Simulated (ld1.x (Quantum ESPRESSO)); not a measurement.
Ta TM: all-electron and pseudo phase curves

tantalum (Ta), norm-conserving Troullier–Martins (Kleinman–Bylander form), made with ld1.x (Quantum ESPRESSO) 7.5 (PBE, fully relativistic). Core [Xe] 4f14, reference 5d3 6s1 6p0 (charge +1). Waves: 6s (bound): rc 2.00 bohr; 6p (bound, empty): rc 3.35 bohr; 5d (bound): rc 1.70 bohr. Local part: all-electron potential smoothed inside 2.75 bohr (lloc = -1). Core correction: Bessel-smoothed model core inside 1.00 bohr.

Open shells are filled in proportion to 2j + 1 (rel_dist='average').

The phase is arctan(r·u′/u) with u = r·R(r), unwrapped; energies in Ry, scanned from -3 to 5 Ry. A pole is an energy at which the radial function vanishes at the test radius. The pseudo phase is shifted by a multiple of π to meet the all-electron one at the reference energy, and phase errors are pseudo minus all-electron; the curves can meet again beyond the range given. Levels narrower than the energy grid can be missing from the lists of poles.

| channel | radius (bohr) | reference energy (Ry) | poles, all-electron | poles, pseudo | unbroken range about the reference energy with phases within 0.05 rad | phase error 1 Ry above the reference energy (rad) |
| --- | --- | --- | --- | --- | --- | --- |
| s | 3.64 | -0.85 | -0.22, 4.12 | -0.35, 0.15 | below -0.3 | -3.045 |
| p1/2 | 3.64 | -0.52 | 0.50 | 0.40, 2.07 | below 0.7 | -0.029 |
| p3/2 | 3.64 | -0.47 | 0.77 | 0.50, 1.84 | below 0.4 | -0.064 |
| d3/2 | 3.64 | -0.80 | -0.66, 2.34 | -0.66, 2.48 | below 0.4 | +0.016 |
| d5/2 | 3.64 | -0.75 | -0.59, 2.42 | -0.59, 2.56 | below 0.5 | +0.015 |

Note: ghost state, extra bound levels that the all-electron valence spectrum of the same l lacks: s at -3.5 eV. A true bound ghost makes a file unfit for plane-wave use.

Phases in the d3/2 channel:

```tsv
E (Ry)	all-electron	pseudo
-3.00	1.396	1.397
-2.52	1.376	1.376
-2.04	1.345	1.345
-1.56	1.287	1.287
-1.08	1.054	1.055
-0.60	-1.636	-1.635
-0.12	-1.885	-1.880
0.36	-2.292	-2.257
0.84	-3.879	-3.776
1.32	-4.471	-4.441
1.80	-4.626	-4.607
2.28	-4.704	-4.687
2.76	-4.763	-4.743
3.24	-4.824	-4.794
3.72	-4.917	-4.859
4.20	-5.165	-4.974
4.68	-6.672	-5.359
```

Time and hardware: the calculation behind this needed 2.4 s of wall time on one thread (processor not recorded).
